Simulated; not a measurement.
Values are calculated unless marked as measured or tabulated.
Question: Fl, configuration [Rn] 5f14 6d10 7s2 7p2 (a chosen configuration; the ground configuration is not known). Code: a radial shooting solver on a logarithmic mesh with Libxc functionals. Model: Dirac Kohn-Sham, PBE, spin-unpolarised, spherical densities, finite nucleus; open shells are shared between the two j in proportion to 2j + 1; Fermi nuclear charge, rms radius 6.1 fm (estimated from 0.836 A^(1/3) + 0.57 fm). Some entries of the table are withheld. Estimate them.

orbital,occ.,eigenvalue (hartree),<1/r> (bohr^-1),<r^2> (bohr^2)
1s1/2,2,-7383.669,194.8,0.0001322
2s1/2,2,-1513.490,52.58,0.001869
2p1/2,2,-1478.534,53.62,0.001187
2p3/2,4,-1037.054,29.37,0.002335
3s1/2,2,-407.1981,18.30,0.01242
3p1/2,2,-389.2582,18.45,0.01077
3p3/2,4,-282.2032,12.00,0.01675
3d3/2,4,-253.2981,11.90,0.01222
3d5/2,6,-235.4439,10.98,0.01373
4s1/2,2,-117.3445,7.752,0.05586
4p1/2,2,-108.3708,7.708,(1)
4p3/2,4,-77.69711,5.523,(2)
4d3/2,4,-63.58261,5.355,0.07358
4d5/2,6,-58.72998,5.027,0.08029
4f5/2,6,-40.23336,4.816,0.06831
4f7/2,8,-38.79745,4.694,0.07124
5s1/2,2,-30.98619,3.580,0.2148
5p1/2,2,-26.90878,3.488,0.2215
5p3/2,4,-18.02123,2.642,0.3156
5d3/2,4,-12.04187,2.442,0.3532
5d5/2,6,-10.79966,2.306,0.3857
6s1/2,2,-5.89786,1.605,0.8748
6p1/2,2,-4.38653,1.497,0.9882
5f5/2,6,-3.70881,1.949,0.5151
5f7/2,8,-3.43798,1.898,0.5399
6p3/2,4,-2.45675,1.132,1.524
6d3/2,4,(3),0.8761,2.538
7s1/2,2,-0.55995,0.5960,5.344
6d5/2,6,(4),0.8095,2.956
7p1/2,0.666667,-0.24349,0.4767,(5)
7p3/2,1.33333,-0.09269,0.3154,(6)

Answer: 
(1) 4p1/2 <r^2> (bohr^2): 0.05390
(2) 4p3/2 <r^2> (bohr^2): 0.07780
(3) 6d3/2 eigenvalue (hartree): -0.71702
(4) 6d5/2 eigenvalue (hartree): -0.55848
(5) 7p1/2 <r^2> (bohr^2): 8.415
(6) 7p3/2 <r^2> (bohr^2): 18.82

Timing: the run behind this took 3.8 s of wall time on one thread (processor not recorded).
